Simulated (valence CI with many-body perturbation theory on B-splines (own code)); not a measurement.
Level structure of Fr6+

Method: valence CI with perturbative core correlation (CI+MBPT): three valence electrons over a frozen Dirac-Fock core [Xe] 4f14 5d10, radial functions for each j: 11 s, 11 p, 9 d, 7 f, 5 g, 2 h, 1 i, with the one-electron correlation potential Σ1, the two-electron term Σ2, the three-electron term Σ3, Breit, model QED; selected CI, second order for the rest, scaled by the run's own slope (own B-spline code, finite nucleus).

With an open or low-lying f shell, different configurations can be misplaced against each other by up to about 5,000 cm⁻¹. No measured levels were compared; by estimate levels hold to about 250 cm⁻¹ or 0.2 % of their energy and the worst to 1 %, as in measured heavy ions of charge 2 to 7; those with d or f electrons hold less well. Core correlation moves these levels by up to 15000 cm⁻¹, and in measured spectra 5 to 20 % of such shifts remained as error; rates that hang on mixing are uncertain with them. The list stops below the first excitations out of the core.

Levels 1 to 28 of 28, with energies above the lowest level, (6s^2 6p1/2) J=1/2. "Leading %" is the weight of the configuration and term that name the level; weights of strongly mixed levels are sums over their largest components and can fall short. In the jj column 3d3/2^4 stands for four electrons in 3d with j = 3/2. Lifetimes count E1, E2, E3, M1 and M2 decay at the calculated energies, and are blank where another channel may lead or the interval is too uncertain; long ones can be off by a factor of two.

| No. | Configuration | Term | J | E (eV) | Leading % | Lifetime | Second component | g | Leading jj |
| --- | --- | --- | --- | --- | --- | --- | --- | --- | --- |
| 1 | 6s²6p | ²P° | 1/2 | 0.000 | 99 |  |  | 0.665 | 6s^2 6p1/2 (99 %) |
| 2 | 6s²6p | ²P° | 3/2 | 6.734 | 98 | 645 μs |  | 1.334 | 6s^2 6p3/2 (98 %) |
| 3 | 6s6p² | ⁴P | 1/2 | 14.521 | 74 | 1.46 ns | 19 % 6s6p² ²S | 2.405 | 6s 6p1/2^2 (89 %) |
| 4 | 6s6p² | ⁴P | 3/2 | 19.331 | 94 | 13.8 ns | 4 % 6s6p² ²D | 1.687 | 6s 6p1/2 6p3/2 (98 %) |
| 5 | 6s6p² | ⁴P | 5/2 | 20.708 | 53 | 3.26 ns | 44 % 6s6p² ²D | 1.411 | 6s 6p1/2 6p3/2 (92 %) |
| 6 | 6s6p² | ²D | 3/2 | 22.555 | 71 | 201 ps | 19 % 6s6p² ²P | 0.923 | 6s 6p1/2 6p3/2 (87 %) |
| 7 | 6s6p² | ²P | 1/2 | 23.481 | 73 | 60.1 ps | 17 % 6s6p² ⁴P | 1.129 | 6s 6p1/2 6p3/2 (87 %) |
| 8 | 5f6s² | ²F° | 5/2 | 24.908 | 98 | 459 ns |  | 0.856 | 5f5/2 6s^2 (98 %) |
| 9 | 5f6s² | ²F° | 7/2 | 25.163 | 98 | 269 ns |  | 1.143 | 5f7/2 6s^2 (98 %) |
| 10 | 6s6p² | ⁴P | 5/2 | 26.652 | 41 | 23.4 ns | 35 % 6s6p² ²D | 1.366 | 6s 6p3/2^2 (74 %) |
| 11 | 6s²6d | ²D | 3/2 | 27.850 | 84 | 39.2 ps | 11 % 6s6p² ²P | 0.862 | 6s^2 6d3/2 (84 %) |
| 12 | 6s²6d | ²D | 5/2 | 29.479 | 72 | 52.0 ps | 19 % 6s6p² ²D | 1.223 | 6s^2 6d5/2 (72 %) |
| 13 | 6s6p² | ²S | 1/2 | 30.468 | 68 | 135 ps | 18 % 6s6p² ²P | 1.815 | 6s 6p3/2^2 (91 %) |
| 14 | 6s6p² | ²P | 3/2 | 30.770 | 67 | 43.8 ps | 21 % 6s6p² ²D | 1.195 | 6s 6p3/2^2 (87 %) |
| 15 | 6s²7s | ²S | 1/2 | 32.790 | 95 | 38.4 ps |  | 1.991 | 6s^2 7s (95 %) |
| 16 | 5f6s6p | ⁴G | 5/2 | 37.532 | 72 | 10.5 ns | 13 % 5f6s6p ⁴F | 0.682 | 5f5/2 6s 6p1/2 (97 %) |
| 17 | 6p³ | ²P° | 3/2 | 37.756 | 34 | 148 ps | 27 % 6p³ ²D° | 1.297 | 6p1/2^2 6p3/2 (84 %) |
| 18 | 5f6s6p | ⁴G | 7/2 | 38.066 | 47 | 16.4 ns | 35 % 5f6s6p ⁴F | 1.119 | 5f7/2 6s 6p1/2 (66 %) |
| 19 | 6s²7p | ²P° | 1/2 | 38.587 | 97 | 304 ps |  | 0.666 | 6s^2 7p1/2 (97 %) |
| 20 | 5f6s6p | ²F | 7/2 | 38.648 | 37 | 2.56 ns | 34 % 5f6s6p ⁴D | 1.196 | 5f5/2 6s 6p1/2 (48 %) |
| 21 | 5f6s6p | ⁴F | 5/2 | 38.962 | 42 | 1.61 ns | 28 % 5f6s6p ⁴D | 1.097 | 5f7/2 6s 6p1/2 (49 %) |
| 22 | 5f6s6p | ⁴G | 9/2 | 39.052 | 43 | 4.29 ns | 37 % 5f6s6p ⁴F | 1.220 | 5f7/2 6s 6p1/2 (91 %) |
| 23 | 5f6s6p | ⁴F | 3/2 | 39.082 | 70 | 1.10 ns | 15 % 5f6s6p ²D | 0.561 | 5f5/2 6s 6p1/2 (87 %) |
| 24 | 5f6s6p | ²F | 5/2 | 40.216 | 48 | 1.72 ns | 37 % 5f6s6p ²D | 0.975 | 5f5/2 6s 6p1/2 (50 %) |
| 25 | 5f6s6p | ²G | 7/2 | 40.250 | 59 | 1.44 ns | 22 % 5f6s6p ²F | 1.013 | 5f7/2 6s 6p1/2 (80 %) |
| 26 | 6s6p6d | ⁴F° | 3/2 | 40.413 | 78 | 326 ps | 12 % 6s6p6d ²D° | 0.551 | 6s 6p1/2 6d3/2 (92 %) |
| 27 | 6s²7p | ²P° | 3/2 | 40.889 | 95 | 199 ps |  | 1.331 | 6s^2 7p3/2 (95 %) |
| 28 | 6s6p6d | ⁴F° | 5/2 | 41.110 | 51 | 951 ps | 21 % 6s6p6d ²D° | 1.073 | 6s 6p1/2 6d3/2 (83 %) |

The ionisation energy to 6s² ¹S0 of the next ion comes out as 80.684 eV (NIST: 80 ± 2 eV (theoretical)). All 28 levels together are meant to be complete up to 41.178 eV.

Run time: the calculation behind this took 2.2 min of wall time on one thread of Intel Xeon at 2.3 GHz. The host was shared with other jobs, which can slow a run.
